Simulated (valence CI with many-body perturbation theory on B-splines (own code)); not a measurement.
# E1 transitions of Mt5+

Calculated by valence CI with perturbative core correlation (CI+MBPT): four valence electrons over a frozen Dirac-Fock core [Rn] 5f14, radial functions for each j: 7 s, 7 p, 8 d, 6 f, 4 g, 1 h, with the one-electron correlation potential Σ1, the two-electron term Σ2, the three-electron term Σ3, Breit, model QED; selected CI, second order for the rest, scaled by the run's own slope (own B-spline code, finite nucleus).

No measured levels were compared; by estimate terms of the open shell hold to 2 to 4 % of their energy, and close levels can change places; different configurations can be misplaced against each other by 1,000 to 8,000 cm⁻¹. Among the levels kept, up to 320 cm⁻¹ of a level comes from second order outside the variational space, and about a tenth of that is noise between levels of different J, which matters for small intervals. The start configuration was taken from a lighter ion of the sequence.

Lines 201 to 250 of 600 in falling wavelength, among levels below 251950 cm⁻¹, chosen from the strongest by gf and those to the six lowest levels. Wavelengths and rates use the calculated energies, so an error of 2000 cm⁻¹ moves a line at 73.84 nm by 1.5 % and its rate by three times that or more. Electric multipoles are in the length gauge, E1 and E2 with the static RPA response of the core. Weak lines are less certain than strong ones. Lines between different terms over intervals too small for the method are left out, as are lines whose strength nearly cancels. Where a level lies close to another of its J and parity, the split of strength between their lines is uncertain. The highest levels of a list are the least certain.

Levels are named by their leading jj configuration (3d3/2^4 stands for four electrons in 3d with j = 3/2), which in mixed levels can hold well under half, so a name can repeat and another be missing. Letters in brackets count levels of one name in rising energy.

```
λ vac (nm)                           Upper                       Lower   A (s⁻¹)  S (a.u.) with core polarisation  S without
     73.84   (6d3/2 6d5/2^2 7p3/2) J=4 [c]  (6d3/2 6d5/2^2 7s) J=4 [b]  3.84e+08                         6.87e-01   9.30e-01
     73.83      (6d3/2 6d5/2 7s 7p1/2) J=5  (6d3/2^2 6d5/2 7s) J=4 [b]  2.82e+08                         6.17e-01   7.84e-01
     73.83   (6d3/2 6d5/2^2 7p3/2) J=3 [f]  (6d3/2 6d5/2^2 7s) J=4 [d]  5.95e+08                         8.27e-01   1.10e+00
     73.81   (6d3/2 6d5/2^2 7p3/2) J=1 [d]  (6d3/2 6d5/2^2 7s) J=2 [c]  2.00e+09                         1.19e+00   1.52e+00
     73.76  (6d3/2 6d5/2 7s 7p1/2) J=2 [b]  (6d3/2^2 6d5/2 7s) J=1 [b]  9.81e+08                         9.72e-01   1.28e+00
     73.71   (6d3/2^2 6d5/2 7p3/2) J=2 [c]  (6d3/2^2 6d5/2 7s) J=1 [a]  9.61e+08                         9.49e-01   1.26e+00
     73.69   (6d3/2^2 6d5/2 7p3/2) J=5 [a]  (6d3/2^2 6d5/2 7s) J=4 [a]  1.89e+09                         4.10e+00   5.17e+00
     73.58   (6d3/2 6d5/2^2 7p3/2) J=2 [d]               (6d5/2^4) J=2  7.25e+08                         7.13e-01   9.13e-01
     73.50   (6d3/2^2 6d5/2 7p1/2) J=1 [b]         (6d3/2^3 6d5/2) J=2  1.67e+09                         9.81e-01   1.33e+00
     73.50   (6d3/2 6d5/2^2 7p3/2) J=4 [f]  (6d3/2 6d5/2^2 7s) J=5 [b]  5.24e+08                         9.24e-01   1.29e+00
     73.48   (6d3/2 6d5/2^2 7p1/2) J=4 [b]   (6d3/2^2 6d5/2^2) J=3 [a]  2.66e+08                         4.69e-01   6.26e-01
     73.39   (6d3/2 6d5/2^2 7p3/2) J=1 [b]  (6d3/2 6d5/2^2 7s) J=2 [b]  1.14e+09                         6.65e-01   8.60e-01
     73.37   (6d3/2 6d5/2^2 7p3/2) J=3 [f]          (6d3/2^2 7s^2) J=2  4.44e+08                         6.05e-01   7.58e-01
     73.35       (6d3/2 6d5/2^2 7p3/2) J=7      (6d3/2 6d5/2^2 7s) J=6  4.83e+09                         1.41e+01   1.79e+01
     73.34  (6d3/2 6d5/2 7s 7p1/2) J=4 [b]      (6d3/2^2 6d5/2 7s) J=5  1.06e+09                         1.85e+00   2.55e+00
     73.25   (6d3/2 6d5/2^2 7p1/2) J=2 [c]            (6d3/2^3 7s) J=2  9.87e+08                         9.57e-01   1.33e+00
     73.24   (6d3/2 6d5/2^2 7p3/2) J=6 [a]  (6d3/2 6d5/2^2 7s) J=5 [a]  4.70e+09                         1.18e+01   1.50e+01
     73.16   (6d3/2^2 6d5/2 7p3/2) J=3 [b]  (6d3/2^2 6d5/2 7s) J=2 [b]  8.49e+08                         1.15e+00   1.47e+00
     73.14   (6d3/2 6d5/2^2 7p3/2) J=4 [g]  (6d3/2 6d5/2^2 7s) J=3 [c]  1.73e+09                         3.01e+00   3.86e+00
     73.09   (6d3/2 6d5/2^2 7p1/2) J=4 [c]   (6d3/2^2 6d5/2^2) J=4 [b]  5.21e+08                         9.04e-01   1.25e+00
     73.03   (6d3/2 6d5/2^2 7p3/2) J=4 [g]  (6d3/2 6d5/2^2 7s) J=5 [b]  3.71e+08                         6.42e-01   8.59e-01
     72.93   (6d3/2 6d5/2^2 7p1/2) J=5 [b]       (6d3/2^2 6d5/2^2) J=6  1.04e+09                         2.20e+00   3.02e+00
     72.86   (6d3/2 6d5/2^2 7p3/2) J=3 [f]  (6d3/2 6d5/2^2 7s) J=2 [c]  4.25e+08                         5.69e-01   7.42e-01
     72.81         (6d5/2^3 7p1/2) J=4 [b]     (6d3/2 6d5/2^3) J=3 [a]  3.88e+08                         6.65e-01   8.97e-01
     72.78       (6d3/2 6d5/2^2 7p1/2) J=6       (6d3/2^2 6d5/2^2) J=5  2.90e+08                         7.16e-01   9.56e-01
     72.77   (6d3/2 6d5/2^2 7p1/2) J=4 [b]   (6d3/2^2 6d5/2^2) J=4 [a]  2.06e+09                         3.52e+00   4.77e+00
     72.75   (6d3/2^2 6d5/2 7p3/2) J=4 [c]     (6d3/2 6d5/2^3) J=3 [c]  1.12e+09                         1.91e+00   2.46e+00
     72.66             (6d5/2^3 7p1/2) J=2     (6d3/2 6d5/2^3) J=3 [b]  9.50e+08                         9.00e-01   1.20e+00
     72.57   (6d3/2^2 6d5/2 7p3/2) J=4 [a]  (6d3/2^2 6d5/2 7s) J=4 [a]  6.00e+08                         1.02e+00   1.23e+00
     72.51   (6d3/2^2 6d5/2 7p3/2) J=2 [d]  (6d3/2^2 6d5/2 7s) J=1 [a]  1.43e+09                         1.34e+00   1.73e+00
     72.40          (6d5/2^2 7s 7p1/2) J=2  (6d3/2 6d5/2^2 7s) J=1 [a]  1.26e+09                         1.18e+00   1.60e+00
     72.37   (6d3/2 6d5/2^2 7p3/2) J=5 [c]      (6d3/2 6d5/2^2 7s) J=6  1.38e+09                         2.85e+00   3.71e+00
     72.36   (6d3/2^2 6d5/2 7p3/2) J=1 [b]  (6d3/2^2 6d5/2 7s) J=1 [a]  1.47e+09                         8.23e-01   1.08e+00
     72.35         (6d5/2^3 7p1/2) J=4 [b]  (6d3/2^2 6d5/2 7s) J=3 [a]  1.03e+09                         1.73e+00   2.16e+00
     72.35   (6d3/2 6d5/2^2 7p1/2) J=3 [c]   (6d3/2^2 6d5/2^2) J=3 [b]  1.35e+09                         1.77e+00   2.40e+00
     72.34   (6d3/2 6d5/2^2 7p3/2) J=5 [b]  (6d3/2 6d5/2^2 7s) J=5 [a]  1.28e+09                         2.63e+00   3.34e+00
     72.28          (6d5/2^2 7s 7p1/2) J=4  (6d3/2 6d5/2^2 7s) J=4 [c]  1.12e+09                         1.89e+00   2.53e+00
     72.28         (6d5/2^3 7p1/2) J=4 [a]         (6d3/2 6d5/2^3) J=4  3.43e+08                         5.75e-01   7.84e-01
     72.24      (6d3/2 6d5/2 7s 7p1/2) J=5      (6d3/2^2 6d5/2 7s) J=5  2.35e+09                         4.81e+00   6.44e+00
     72.22   (6d3/2^2 6d5/2 7p1/2) J=2 [b]         (6d3/2^3 6d5/2) J=1  1.23e+09                         1.15e+00   1.53e+00
     72.21   (6d3/2^2 6d5/2 7p3/2) J=3 [e]  (6d3/2 6d5/2^2 7s) J=4 [a]  4.36e+08                         5.67e-01   7.91e-01
     72.20   (6d3/2 6d5/2^2 7p3/2) J=1 [b]  (6d3/2 6d5/2^2 7s) J=2 [a]  1.37e+09                         7.63e-01   9.78e-01
     72.16   (6d3/2 6d5/2^2 7p1/2) J=1 [a]       (6d3/2^2 6d5/2^2) J=0  4.23e+08                         2.35e-01   3.19e-01
     72.11   (6d3/2 6d5/2^2 7p3/2) J=4 [f]  (6d3/2 6d5/2^2 7s) J=3 [b]  1.54e+09                         2.57e+00   3.30e+00
     72.09      (6d3/2^2 7s 7p1/2) J=1 [b]            (6d3/2^3 7s) J=1  3.74e+09                         2.07e+00   2.73e+00
     72.06   (6d3/2 6d5/2^2 7p1/2) J=2 [d]   (6d3/2^2 6d5/2^2) J=2 [b]  1.26e+09                         1.17e+00   1.57e+00
     71.81   (6d3/2 6d5/2^2 7p3/2) J=3 [f]  (6d3/2 6d5/2^2 7s) J=3 [c]  1.33e+09                         1.71e+00   2.22e+00
     71.77   (6d3/2^2 6d5/2 7p3/2) J=2 [a]  (6d3/2^2 6d5/2 7s) J=3 [a]  7.78e+08                         7.10e-01   9.34e-01
     71.68             (6d3/2^3 7p3/2) J=0       (6d3/2^2 6d5/2^2) J=1  2.76e+09                         5.02e-01   6.52e-01
     71.68   (6d3/2 6d5/2^2 7p1/2) J=2 [e]   (6d3/2^2 6d5/2^2) J=2 [c]  9.81e+08                         8.91e-01   1.23e+00
```

Timing: the calculation behind this took 6.3 min on one thread of Intel Xeon at 2.3 GHz. The host was shared, so the time is rough.
